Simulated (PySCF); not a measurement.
PySCF was given this input:
```python
from pyscf import gto, scf, dft

mol = gto.Mole()
mol.atom = '''
    I    -1.801318    0.103525    0.010569
    C    -0.006413   -1.071194    0.028147
    I     1.802424    0.081268   -0.015425
    H    -0.003488   -1.660005    0.937825
    H    -0.016669   -1.706886   -0.849356
'''
mol.basis = '3-21g'
mol.charge = 0
mol.spin = 0
mol.verbose = 4
mol.build()

mf = dft.RKS(mol)
mf.xc = 'b3lyp'
mf.kernel()
```

What does this run give for the Mulliken (on the basis functions themselves) charges in atom order, HOMO-LUMO gap, dipole moment, total energy, nuclear repulsion energy?


| Item | Value |
|---|---|
| Mulliken (on the basis functions themselves) charges in atom order | I1 0.20, C2 -0.99, I3 0.20, H4 0.29, H5 0.29 |
| HOMO-LUMO gap | 5.01 eV |
| dipole moment | 1.35 D |
| total energy | -13819.1194 Eh |
| nuclear repulsion energy | 617.3042 Eh |
